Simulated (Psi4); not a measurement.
C7H7, charge +1, singlet, geometry from GFN2-xTB (a state made from the parent by changing its charge); SVWN/aug-cc-pVDZ in Psi4.

Here is a job for Psi4.
```
memory 2 GB

molecule {
1 1
  C     2.45724885    0.07247037    0.29911185
  C     0.99650364   -0.02105102    0.11433441
  C     0.16754823   -1.04043041   -0.05353149
  C    -1.11023011   -1.33331955   -0.22560119
  C    -1.88058950   -0.15144632   -0.23411092
  C    -1.23284951    1.05981521   -0.07258126
  C     0.13044809    1.12322324    0.09256531
  H     2.73765242   -0.38849595    1.24711163
  H     2.96828971   -0.46859874   -0.49690543
  H     2.79229410    1.10532260    0.29963118
  H    -1.55625303   -2.30561255   -0.34638888
  H    -2.94793155   -0.24089871   -0.36705030
  H    -1.80766655    1.97601840   -0.07662313
  H     0.64513671    2.06669590    0.21910488
}

set basis aug-cc-pvdz

energy('svwn')
print_variables()
```

It wrote (shortened):

```
   => Loading Basis Set <=

    Name: AUG-CC-PVDZ
    Role: ORBITAL
    Keyword: BASIS

         ---------------------------------------------------------
                                   SCF
               by Justin Turney, Rob Parrish, Andy Simmonett
                          and Daniel G. A. Smith
                              RKS Reference
         ---------------------------------------------------------

  ==> Geometry <==

    Molecular point group: c1
    Full point group: C1

    Geometry (in Angstrom), charge = 1, multiplicity = 1:

       Center              X                  Y                   Z               Mass
    ------------   -----------------  -----------------  -----------------  -----------------
         C            2.488102423068     0.091478495354     0.304329942931    12.000000000000
         C            1.027357213068    -0.002042894646     0.119552502931    12.000000000000
         C            0.198401803068    -1.021422284646    -0.048313397069    12.000000000000
         C           -1.079376536932    -1.314311424646    -0.220383097069    12.000000000000
         C           -1.849735926932    -0.132438194646    -0.228892827069    12.000000000000
         C           -1.201995936932     1.078823335354    -0.067363167069    12.000000000000
         C            0.161301663068     1.142231365354     0.097783402931    12.000000000000
         H            2.768505993068    -0.369487824646     1.252329722931     1.007825032230
         H            2.999143283068    -0.449590614646    -0.491687337069     1.007825032230
         H            2.823147673068     1.124330725354     0.304849272931     1.007825032230
         H           -1.525399456932    -2.286604424646    -0.341170787069     1.007825032230
         H           -2.917077976932    -0.221890584646    -0.361832207069     1.007825032230
         H           -1.776812976932     1.995026525354    -0.071405037069     1.007825032230
         H            0.675990283068     2.085704025354     0.224322972931     1.007825032230

  Running in c1 symmetry.

  Rotational constants: A =      0.21186  B =      0.08226  C =      0.05991 [cm^-1]
  Rotational constants: A =   6351.53244  B =   2466.20967  C =   1796.17334 [MHz]
  Nuclear repulsion =  261.370217989874902

  Charge       = 1
  Multiplicity = 1
  Electrons    = 48
  Nalpha       = 24
  Nbeta        = 24

  ==> Algorithm <==

  SCF Algorithm Type is DF.
  DIIS enabled.
  MOM disabled.
  Fractional occupation disabled.
  Guess Type is SAD.
  Energy threshold   = 1.00e-06
  Density threshold  = 1.00e-06
  Integral threshold = 1.00e-12

  ==> Primary Basis <==

  Basis Set: AUG-CC-PVDZ
    Blend: AUG-CC-PVDZ
    Number of shells: 98
    Number of basis functions: 224
    Number of Cartesian functions: 238
    Spherical Harmonics?: true
    Max angular momentum: 2

  ==> DFT Potential <==

   => LibXC <=

    Version 7.1.2
    S. Lehtola, C. Steigemann, M. J. T. Oliveira, and M. A. L. Marques,  SoftwareX 7, 1–5 (2018) (10.1016/j.softx.2017.11.002)

   => Composite Functional: SVWN <=

    Slater exchange
    Vosko, Wilk & Nusair (VWN5_RPA)
    P. A. M. Dirac,  Math. Proc. Cambridge Philos. Soc. 26, 376 (1930) (10.1017/S0305004100016108)
    F. Bloch,  Z. Phys. 57, 545 (1929) (10.1007/BF01340281)
    S. H. Vosko, L. Wilk, and M. Nusair,  Can. J. Phys. 58, 1200 (1980) (10.1139/p80-159)

    Deriv               =              1
    GGA                 =          FALSE
    Meta                =          FALSE

    Exchange Hybrid     =          FALSE
    MP2 Hybrid          =          FALSE

   => Exchange Functionals <=

    1.0000         XC_LDA_X

   => Correlation Functionals <=

    1.0000   XC_LDA_C_VWN_RPA

   => LibXC Density Thresholds  <==

    XC_LDA_C_VWN_RPA:  1.00E-15
    XC_LDA_X:  1.00E-15

   => Molecular Quadrature <=

    Radial Scheme          =       TREUTLER
    Pruning Scheme         =           NONE
    Nuclear Scheme         =       TREUTLER

    Blocking Scheme        =         OCTREE
    BS radius alpha        =              1
    Pruning alpha          =              1
    Radial Points          =             75
    Spherical Points       =            302
    Total Points           =         298607
    Total Blocks           =           2260
    Max Points             =            256
    Max Functions          =            224
    Weights Tolerance      =       1.00E-15

   => Loading Basis Set <=

    Name: (AUG-CC-PVDZ AUX)
    Role: JKFIT
    Keyword: DF_BASIS_SCF

  ==> Integral Setup <==

  SCF_SUBTYPE=INCORE selected. In-core MEM_DF algorithm will be used.
  Using in-core AOs.

  ==> MemDFJK: Density-Fitted J/K Matrices <==

    J tasked:                   Yes
    K tasked:                    No
    wK tasked:                   No
    Algorithm:                 Core
    Schwarz Cutoff:           1E-12
    Mask sparsity (%):       0.5859
    Fitting Condition:        1E-10

   => Auxiliary Basis Set <=

  Basis Set: (AUG-CC-PVDZ AUX)
    Blend: AUG-CC-PVDZ-JKFIT
    Number of shells: 280
    Number of basis functions: 826
    Number of Cartesian functions: 952
    Spherical Harmonics?: true
    Max angular momentum: 3

  Minimum eigenvalue in the overlap matrix is 2.7970160502E-06.
  Reciprocal condition number of the overlap matrix is 1.9293754779E-07.
    Using symmetric orthogonalization.

  ==> Pre-Iterations <==

  SCF Guess: Superposition of Atomic Densities via on-the-fly atomic UHF (no occupation information).

   -------------------------
    Irrep   Nso     Nmo
   -------------------------
     A        224     224
   -------------------------
    Total     224     224
   -------------------------

  ==> Iterations <==

                           Total Energy        Delta E     RMS |[F,P]|

   @DF-RKS iter SAD:  -268.87294765320547   -2.68873e+02   0.00000e+00
   @DF-RKS iter   1:  -268.23215284092464    6.40795e-01   5.24459e-03 DIIS/ADIIS
   @DF-RKS iter   2:  -266.54886706397411    1.68329e+00   9.06431e-03 DIIS/ADIIS
   @DF-RKS iter   3:  -268.70148737947932   -2.15262e+00   3.07902e-03 DIIS/ADIIS
   @DF-RKS iter   4:  -268.95968232587359   -2.58195e-01   1.37382e-03 DIIS/ADIIS
   @DF-RKS iter   5:  -269.00708929545141   -4.74070e-02   6.04273e-04 DIIS/ADIIS
   @DF-RKS iter   6:  -269.01470604628355   -7.61675e-03   2.93976e-04 DIIS/ADIIS
   @DF-RKS iter   7:  -269.01655467403924   -1.84863e-03   1.60747e-04 DIIS/ADIIS
   @DF-RKS iter   8:  -269.01729290972276   -7.38236e-04   2.87126e-05 DIIS
   @DF-RKS iter   9:  -269.01731340199746   -2.04923e-05   8.17708e-06 DIIS
   @DF-RKS iter  10:  -269.01731503875220   -1.63675e-06   1.70123e-06 DIIS
   @DF-RKS iter  11:  -269.01731510806383   -6.93116e-08   6.95654e-07 DIIS
  Energy and wave function converged.

  ==> Post-Iterations <==

   Electrons on quadrature grid:
      Ntotal   =   47.9999678542 ; deviation = -3.215e-05

    Orbital Energies [Eh]
    ---------------------

    Doubly Occupied:

[...]
    Virtual:

[...]
    Final Occupation by Irrep:
              A
    DOCC [    24 ]
    NA   [    24 ]
    NB   [    24 ]

  @DF-RKS Final Energy:  -269.01731510806383

   => Energetics <=

    Nuclear Repulsion Energy =            261.3702179898749023
    One-Electron Energy =                -870.1413679122287022
    Two-Electron Energy =                 378.3931304722215145
    DFT Exchange-Correlation Energy =     -38.6392956579315978
    Empirical Dispersion Energy =           0.0000000000000000
    VV10 Nonlocal Energy =                  0.0000000000000000
    Total Energy =                       -269.0173151080638263

Computation Completed

Properties will be evaluated at   0.000000,   0.000000,   0.000000 [a0]

Properties computed using the SCF density matrix

 Multipole Moments:

 ------------------------------------------------------------------------------------
     Multipole            Electronic (a.u.)      Nuclear  (a.u.)        Total (a.u.)
 ------------------------------------------------------------------------------------

 L = 1.  Multiply by 2.5417464519 to convert [e a0] to [Debye]
 Dipole X            :         -2.8159900            2.8569353            0.0409453
 Dipole Y            :         -2.0585877            1.7600875           -0.2985002
 Dipole Z            :         -0.4909803            0.4831780           -0.0078024
 Magnitude           :                                                    0.3013963

 ------------------------------------------------------------------------------------

  Variable Map:
  ----------------------------------------------------------------------------
[...]
  Array Variable Map:
  ----------------------------------------------------------------------------
[...]
[...]
```
